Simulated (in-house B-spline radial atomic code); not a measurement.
Whole-atom quantities along the 18-electron series, configuration [Ne] 3s2 3p6. Breit and QED terms are first order and not part of the total energy; the density at the nucleus is averaged over the nuclear charge. Computed with a B-spline radial code for spherical atoms: Dirac-Hartree-Fock, average of the configuration, finite nuclei.

For ions that NIST doesn't list, the configuration is carried over from the isoelectronic series.

```
   ion    Z  E/Z² (Eh)  Σ<r²> (bohr²)  n(0)/Z³ (bohr⁻³)  Lamb diamagnetic shielding (ppm)  repulsion over attraction  Breit energy (eV)  vacuum polarisation (eV)  Dirac less non-relativistic energy (Eh)
 Bk79+   97    -2.5767          0.182             8.913                           10690.8                   0.032517            1011.62                    -296.5                                 -2932.85
 Cf80+   98    -2.5877        0.17705            9.3666                           10894.2                   0.032066            1049.33                   -315.77                                 -3081.71
 Es81+   99    -2.5988        0.17226            9.8726                           11103.1                   0.031619            1088.27                   -336.41                                 -3237.43
 Fm82+  100    -2.6102        0.16763            10.379                           11317.1                   0.031179            1128.43                   -358.33                                 -3399.89
 Md83+  101          ?              ?                 ?                                 ?                          ?                  ?                         ?                                        ?
 No84+  102    -2.6337        0.15879            11.566                           11763.4                   0.030309            1212.76                   -407.05                                 -3747.56
 Lr85+  103    -2.6458        0.15458            12.159                           11995.3                   0.029883            1256.95                    -433.7                                 -3932.71
 Rf86+  104    -2.6583         0.1505            12.855                           12234.7                   0.029458            1302.65                   -462.49                                 -4126.69
 Db87+  105     -2.671        0.14654            13.601                           12481.3                   0.029038            1349.88                   -493.32                                 -4329.41
 Sg88+  106     -2.684         0.1427            14.399                           12735.5                   0.028621            1398.69                   -526.35                                 -4541.31
 Bh89+  107    -2.6973        0.13897            15.255                           12997.7                   0.028207            1449.17                   -561.76                                  -4762.8
 Hs90+  108     -2.711        0.13536            16.204                           13268.9                   0.027795            1501.41                   -599.91                                 -4994.62
 Mt91+  109    -2.7249        0.13185            17.077                             13547                   0.027391             1555.3                   -640.05                                  -5235.7
 Ds92+  110    -2.7392        0.12844            18.059                           13835.2                   0.026987            1611.13                   -683.37                                 -5488.14
 Rg93+  111    -2.7539        0.12512            19.201                           14134.8                   0.026584            1669.05                   -730.42                                 -5752.96
 Cn94+  112          ?              ?                 ?                                 ?                          ?                  ?                         ?                                        ?
 Fl96+  114          ?              ?                 ?                                 ?                          ?                  ?                         ?                                        ?
 Mc97+  115     -2.817        0.11277             24.52                           15445.5                   0.024998            1922.49                   -956.03                                 -6938.74
 Lv98+  116    -2.8339        0.10988            26.084                           15805.1                   0.024607            1991.89                  -1023.48                                 -7270.23
 Ts99+  117    -2.8513        0.10708            27.824                           16180.4                   0.024216            2064.08                  -1096.65                                 -7617.92
Og100+  118    -2.8693        0.10435            29.703                           16571.5                   0.023827            2139.13                  -1175.65                                 -7982.13
```

Question: Fill in the row of Md83+.

Answer: E/Z² (Eh): -2.6219; Σ<r²> (bohr²): 0.16314; n(0)/Z³ (bohr⁻³): 10.953; Lamb diamagnetic shielding (ppm): 11537.2; repulsion over attraction: 0.030742; Breit energy (eV): 1169.92; vacuum polarisation (eV): -381.88; Dirac less non-relativistic energy (Eh): -3569.9.

Question: Fill in the row of Cn94+.

Answer: E/Z² (Eh): -2.769; Σ<r²> (bohr²): 0.1219; n(0)/Z³ (bohr⁻³): 20.371; Lamb diamagnetic shielding (ppm): 14444.3; repulsion over attraction: 0.026185; Breit energy (eV): 1728.98; vacuum polarisation (eV): -780.65; Dirac less non-relativistic energy (Eh): -6029.4.

Question: Fill in the row of Fl96+.

Answer: E/Z² (Eh): -2.8005; Σ<r²> (bohr²): 0.11573; n(0)/Z³ (bohr⁻³): 22.996; Lamb diamagnetic shielding (ppm): 15098.4; repulsion over attraction: 0.025393; Breit energy (eV): 1855.54; vacuum polarisation (eV): -892.92; Dirac less non-relativistic energy (Eh): -6621.34.

Question: With what power of Z does the column «Breit energy (eV)» change over this range?

Answer: A fit of the logarithm of its size against log Z from Z = 97 to 118 has slope 3.81.

Time and hardware: 42 timed runs behind this needed 0.02 to 0.7 s of wall time each (median 0.15 s), on one thread (processor not recorded).
